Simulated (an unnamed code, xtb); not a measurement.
## Relative energy of two structures of AlHO3Si

We compare X, `O[Si]12[O][Al]1[O]2`, a singlet, with Y, a singlet given by its coordinates. Both are isolated molecules in the gas phase, relaxed with B3LYP-D3(BJ)/def2-SVP; the shapes shown needn't be the lowest conformers.

X (Å):

| atom | x (Å) | y (Å) | z (Å) |
| --- | --- | --- | --- |
| Al | -0.5131 | -1.7020 | -2.5966 |
| O | -2.8573 | -0.3954 | 0.5552 |
| O | -1.8799 | -2.3882 | -1.2948 |
| O | -0.9248 | -0.0693 | -1.5232 |
| Si | -1.9497 | -0.9290 | -0.6757 |
| H | -3.4497 | -1.0199 | 0.9987 |

Y (Å):

| atom | x (Å) | y (Å) | z (Å) |
| --- | --- | --- | --- |
| Al | -2.0964 | -0.3058 | 0.1881 |
| O | -1.4512 | -1.9320 | -0.0242 |
| O | -2.4572 | -0.3078 | -1.5370 |
| O | -1.6557 | -2.8283 | -2.8134 |
| Si | -1.8258 | -1.8548 | -1.6551 |
| H | -2.2700 | 0.6884 | 1.3710 |

Close contacts (Å): Al1–O2 1.76, Al1–O3 1.76, Al1–Si5 2.42, O2–Si5 1.68, O3–Si5 1.68, O4–Si5 1.52, Al1–H6 1.55.

Energies in hartree; the thermal terms are from B3LYP-D3(BJ)/def2-SVP harmonic frequencies (ideal gas, rigid rotor, one conformer each, 298.15 K, 1 atm) and include the zero-point energy:

|  | X | Y |
| --- | --- | --- |
| E, CCSD(T)/def2-SVP | −756.532649 | −756.543198 |
| E, MP2/def2-SVP | −756.498046 | −756.515164 |
| E, MP2/def2-TZVPP | −757.183341 | −757.202371 |
| zero-point energy | 0.022650 | 0.020151 |
| H(298 K) − E | 0.029531 | 0.026346 |
| G(298 K) − E | −0.007182 | −0.008121 |

Q: Correct the CCSD(T) difference for the basis set by the MP2 change, then work out ΔE, ΔE₀, ΔH and ΔG for X → Y in kJ/mol (1 Eh = 2625.50 kJ/mol) and the equilibrium ratio [Y]/[X].

A: 1. Differences Y − X: CCSD(T) −0.010549, MP2 in the small set −0.017118, MP2 in the large set −0.019030 Eh.
2. ΔE = −0.010549 + (−0.019030 − (−0.017118)) = −0.012461 Eh = −32.72 kJ/mol.
3. ΔE₀ = ΔE + ΔZPE = −0.012461 + (−0.002499) Eh = −39.28 kJ/mol.
4. ΔH = ΔE + (−0.003185) Eh = −41.08 kJ/mol.
5. ΔG = ΔE + (−0.000939) Eh = −35.18 kJ/mol, so ΔS = (ΔH − ΔG)/T = −19.8 J/(mol K).
6. kT = 0.9442 mEh, so K = [Y]/[X] = exp(−ΔG/kT) = exp(+14.19) ≈ 1.5 × 10^6.

Structure Y is favoured at this temperature. An error of 4 kJ/mol in ΔG would change K by a factor of 5. Mirror images and further conformers aren't counted.

Other levels gave ΔE = −27.8 (B3LYP-D3(BJ)/def2-SVP); −30.6 (HF/def2-SVP); −44.9 (MP2/def2-SVP); −27.7 (CCSD(T)/def2-SVP) kJ/mol. The correlated steps freeze 13 core orbitals. Programs: unnamed code.

Hardware: one thread of AMD EPYC (Zen 3). The unnamed code was a development build.
